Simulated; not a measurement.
Consider the hydrogenolysis of the Si–F bond: `C[SiH2]N[SiH2]F` + H₂ → `C[SiH2]N[SiH3]` + H–F.

Gas-phase electronic energies from the program, PBE0-D4/def2-TZVP geometries. CBS: MP2 limit from def2 TZ/QZ plus the TZ coupled-cluster correction, frozen cores. This one scheme is used for every species. Functionals use def2-TZVPP. One conformer a species, not always the lowest.

CCSD(T)/CBS gives +1.41 eV.

Problem. Another level gave +1.34 eV. Which?
A. PBE0-D4/def2-TZVPP
B. r2SCAN-D4/def2-TZVPP
C. BLYP/def2-TZVPP
D. CCSD(T)/def2-TZVPP

Solution. A. PBE0-D4 1.34, BLYP 1.43, CCSD(T)/def2-TZVPP 1.39, r2SCAN-D4 1.49 eV.

Largest T1 diagnostic among the species: 0.011.

From r2SCAN to r2SCAN0 (25 % exact exchange), in def2-TZVPP and without D4, ΔE moves by −0.04 eV. At CCSD(T), def2-SVP lies −0.13 eV from the extrapolated value and def2-TZVPP −0.02 eV.

CCSD(T)/CBS has its own doubt, a few kJ/mol and more with outer-core shells, so smaller differences from it don't rank the levels.

Wall times of runs on species here: PBE0-D4/def2-TZVP vibrational analysis (4 runs), 0.15 s to 1.8 min each. They ran on 2 to 4 threads of Intel Xeon Platinum 8488C or Intel Xeon Platinum 8581C (where recorded). Some shared hosts; development build.
